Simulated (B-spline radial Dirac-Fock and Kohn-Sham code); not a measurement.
## Form factor and incoherent scattering function of Re⁶⁺

System: Re⁶⁺, configuration [Xe] 4f14 5d1, inside a Watson sphere of charge -6 and radius 1.6 Å (a model of the Madelung potential; inside it an electron's potential energy is raised by 54.0 eV).

The run's input, task.json:

```json
{"items": [{
  "Z": 75,
  "q": 6,
  "cfg": [[1, 0, 2], [2, 0, 2], [2, 1, 6], [3, 0, 2], [3, 1, 6], [3, 2, 10], [4, 0, 2], [4, 1, 6], [4, 2, 10], [4, 3, 14], [5, 0, 2], [5, 1, 6], [5, 2, 1]],
  "A": 187,
  "rrms": 5.3698,
  "watson": [-6, 1.6],
  "do": ["scatter"],
  "s": [0.0, 0.05, 0.1, 0.15, 0.2, 0.25, 0.3, 0.35, 0.4, 0.45, 0.5, 0.6, 0.7, 0.8, 0.9, 1.0, 1.1, 1.2, 1.4, 1.6, 1.8, 2.0, 2.5, 3.0, 3.5, 4.0, 5.0, 6.0],
  "pz": [0, 0.1, 0.15, 0.21, 0.31, 0.46, 0.67, 0.97, 1.4, 2.1, 3.0, 4.4, 6.5, 9.4, 14.0, 20.0, 29.0, 43.0, 63.0, 92.0, 130.0],
  "hv_scatter": [10000, 17479.3, 20000, 30000, 100000, 200000, 500000, 1000000]
}]}
```

Run with: `python xray_run.py task.json out`

Model: configuration-average Dirac-Fock orbitals. Program: a radial finite-basis atomic code. f₀ is the Fourier transform of the spherical electron density, S the Waller-Hartree incoherent function, and s = sin θ/λ. The electron scattering factor follows from the Mott-Bethe formula f_e = 0.023934 Å⁻¹·(Z − f₀)/s².

```
s (Å⁻¹)      f₀       S  f_e (Å)
      0  69.000   0.000        –
   0.05  68.542   0.453   61.828
    0.1  67.215   1.711   18.633
   0.15  65.150   3.524   10.478
    0.2  62.531   5.615    7.461
   0.25  59.559   7.779    5.913
    0.3  56.420   9.907    4.941
   0.35  53.266  11.966    4.246
    0.4  50.203  13.951    3.709
   0.45  47.297  15.858    3.274
    0.5  44.579  17.677    2.912
    0.6  39.722  21.007    2.345
    0.7  35.555  23.928    1.927
    0.8  31.954  26.531    1.610
    0.9  28.826  28.913    1.364
      1  26.120  31.130    1.170
    1.1  23.805  33.208    1.013
    1.2  21.849  35.166    0.883
    1.4  18.865  38.775    0.685
    1.6  16.803  42.013    0.544
    1.8  15.291  44.856    0.441
      2  14.052  47.286    0.365
    2.5  11.313  51.818    0.244
      3   8.906  54.918    0.176
    3.5   7.099  57.239    0.133
      4   5.926  59.071    0.103
      5   4.714  61.767    0.067
      6   3.968  63.614    0.047
```

f₀ starts at the number of electrons, 69, and has fallen to half at s ≈ 0.73 Å⁻¹. The sum of ⟨r²⟩ over the electrons is 25.09 bohr². For an ion f_e diverges as s goes to zero, because of the net charge.

Values without a named source are computed, but for edge energies of neutral atoms, which are taken from tables.
